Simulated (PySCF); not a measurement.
C₃H₂O, SMILES C(=C=O)=C.

Geometry: r2SCAN-D4/def2-SVP.

Two levels are set side by side: PBE/def2-TZVPD (PySCF) and PBE0/def2-TZVPD (PySCF). Same geometry, gas phase. Differences are taken from unrounded values.

```
quantity                      PBE0
---------------------------  -----
orbital gap (eV)              4.04
highest occupied level (eV)  -6.88
lowest empty level (eV)      -2.85
dipole moment (D)             2.60
mean polarisability (bohr³)   43.6
```

**Question.** What does PBE give, and how far is it from PBE0? (Estimate from the structure and the level; the computed values follow.)

**Answer.** 
| quantity | PBE | PBE minus PBE0 |
|---|---|---|
| orbital gap (eV) | 1.89 | -2.14 |
| highest occupied level (eV) | -5.66 | 1.22 |
| lowest empty level (eV) | -3.77 | -0.92 |
| dipole moment (D) | 2.41 | -0.19 |
| mean polarisability (bohr³) | 44.3 | 0.7 |

PBE's occupied levels lie high since its potential decays too fast outside the molecule; exact exchange lowers them and widens the gap. Differences between two approximate levels are no errors against the true value.

Rough cost on one machine, each run with all the roots and properties that it gave: PBE0 against PBE within a factor of 2.
